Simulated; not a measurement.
Input:

```yaml
crystal:
  periodic: [false, false, false]
  atoms:
    - { symbol: B, position_ang: [0.0, 0.0, 0.0] }
    - { symbol: Cl, position_ang: [0.0, 0.0, 2.21] }
    - { symbol: "N", position_ang: [1.3423, 0.0, -0.775] }
    - { symbol: H, position_ang: [1.8089, -0.9179, -1.0268] }
    - { symbol: H, position_ang: [1.7937, 0.9179, -1.0532] }
    - { symbol: "N", position_ang: [-1.3423, 0.0, -0.775] }
    - { symbol: H, position_ang: [-2.0112, -0.8164, -0.6764] }
    - { symbol: H, position_ang: [-1.5914, 0.8164, -1.4036] }
    - { symbol: Br, position_ang: [-0.2927, 2.2013, 0.7379] }
    - { symbol: H, position_ang: [-0.1709, 1.2851, 1.8904] }
basis:
  gaussian: { orbitals: def2-SVP }
hamiltonian:
  xc: hf
relax:
  f_tol: 0.15
  max_steps: 25
  restrain:
    - { distance: [0, 8], at: 2.04, k: 30.0 }
    - { distance: [9, 1], at: 1.37, k: 30.0 }
    - { distance: [0, 1], at: 3.06, k: 30.0 }
    - { distance: [9, 8], at: 2.75, k: 30.0 }
```

Command:

```bash
$ dft run input.yaml --threads 2 --pin off --max-ram 3072MiB --backend cpu --events-out ev --progress --plain --runs-dir out
```

Hardware: 2 threads of Arm Neoverse V1, on a shared host.

Problem. Roughly how long does this run take, and how much memory?

Solution. 24 s, with a peak of 0.29 GiB, for 10 ionic steps.
